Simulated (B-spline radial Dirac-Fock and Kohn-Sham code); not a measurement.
Dipole and non-dipole photoemission parameters of Ra 3p1/2

System: neutral radium, [Rn] 7s2; threshold 4490.0 eV (tabulated edge). The computed values come from a radial atomic solver: Dirac-Hartree-Slater photoionisation with a Latter tail; cross sections with all multipoles, angular parameters from the dipole term and its interference with E2.

For linearly polarised light dσ/dΩ = σ/(4π) [1 + β P₂(cos θ) + (δ + γ cos²θ) sin θ cos φ], with θ from the polarisation vector and φ the angle between the beam and the projection of the electron momentum on the plane normal to the polarisation.

```csv
hν (eV),σ (kb),β,γ,δ
6000,16.6,1.411,0.325,0.029
6890,13.4,1.507,0.114,0.007
7410,11.9,1.537,0.050,0.002
7840,?,?,?,?
9251.7,8.12,1.583,0.027,-0.002
10700,6.18,1.590,0.119,0.000
11600,5.28,1.589,0.199,0.002
12600,4.46,1.585,0.297,0.004
15000,3.09,1.567,0.548,0.012
```

Q: Give the values at 7840 eV.

A: σ = 10.9 kb, β = 1.555, γ = 0.021, δ = 0.000.
